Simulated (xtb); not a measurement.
Intended: CH2, charge +1, doublet, geometry from GFN2-xTB (a state made from the parent by changing its charge; the spin is typed, not shown lowest), atoms displaced at random by about 0.06 Å a coordinate, GFN2-xTB (xtb).

Input for xtb:
```
$ xtb mol.xyz --gfn 2 --chrg 1 --uhf 1 --ohess --alpb chlc3 --json

# file mol.xyz
3

C     -0.06374302    -0.08960002    -0.02406521
H     -0.00852906    -0.12754285    -1.09666009
H     -0.11142239    -0.09098228     1.20748349
```

The log (banner, timings and long lists left out):

```
   ID    Z sym.   atoms
    1    6 C      1
    2    1 H      2, 3

           -------------------------------------------------
          |                Calculation Setup                |
           -------------------------------------------------

########################################################################
[ERROR] Program stopped due to fatal error
-2- Could not setup defaults
-1- solv_model_loadInternalParam: solvent: 'chlc3' is not parametrized
########################################################################
```

### Question
Find the mistake and give the fix.

### Answer
The solvent name is misspelt. The program stops before any SCF cycle: `-1- solv_model_loadInternalParam: solvent: 'chlc3' is not parametrized`. Mend: a solvent from the ALPB list, or none as in the mended run.
```diff
-$ xtb mol.xyz --gfn 2 --chrg 1 --uhf 1 --ohess --alpb chlc3 --json
+$ xtb mol.xyz --gfn 2 --chrg 1 --uhf 1 --ohess --json
```
The mended run converges to -2.37225 Eh, at a linear geometry with the unpaired electron shared equally between two degenerate π orbitals; the real CH2+ is bent.
